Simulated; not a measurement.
The structure below was handed to an optimiser as a first guess. C2H10OSi2 (intended: SMILES OC[SiH2]C[SiH3]), every atom displaced at random, sigma 0.30 A.

```xyz
15

O     -2.9248    -0.4207    -0.0191
C     -1.6215     0.3033    -0.0159
Si    -0.1581    -0.4393     1.0567
C      0.7995     0.7433     1.0915
Si     2.0939    -0.4092    -1.1803
H     -3.1773     0.4801     0.7387
H     -1.1470     0.0593    -1.6031
H     -1.9195     1.1872    -0.2625
H     -0.5137     0.1506     2.0058
H     -0.0521    -1.9293     1.3882
H      1.0042     1.3953     0.4397
H      1.7590     0.6712     1.1823
H      2.1176    -2.2763    -1.4000
H      1.0542    -0.2645    -2.2503
H      2.6853     0.7489    -1.1717
```
Charge 0, spin multiplicity 1.

Question: Where does a relaxation with PBE0/def2-TZVP, restricted take it?

Answer: After 20 energy evaluations the energy has fallen by 366.5 kcal/mol and the intended bonds are there. Against the start: Newly counted as bonds: O1–H6 (1.20 → 0.96 Å), C2–H7 (1.67 → 1.09 Å), C4–Si5 (2.86 → 1.87 Å), Si5–H13 (1.88 → 1.49 Å). The end point (C1): minimum.

Final geometry:
```xyz
15

O     -3.0483    -0.2789     0.1610
C     -1.7596     0.1166    -0.2928
Si    -0.4091    -0.2701     0.9765
C      1.2516     0.4588     0.5006
Si     1.9846    -0.1824    -1.0993
H     -3.2124     0.1379     1.0108
H     -1.5776    -0.4388    -1.2169
H     -1.7397     1.1817    -0.5689
H     -0.8728     0.3055     2.2761
H     -0.2888    -1.7426     1.1532
H      1.1574     1.5483     0.4341
H      1.9610     0.2521     1.3098
H      2.1506    -1.6591    -1.0364
H      1.0896     0.1382    -2.2445
H      3.3134     0.4325    -1.3634
```

Bonds are judged by distance (1.2 times the sum of covalent radii, 1.32 for bridging hydrogen, 1.5 where pieces are held stiffly; atoms across a flat four-ring of two O, N, S or halogen bridges, and doubly bridged s-block atoms, are not joined).
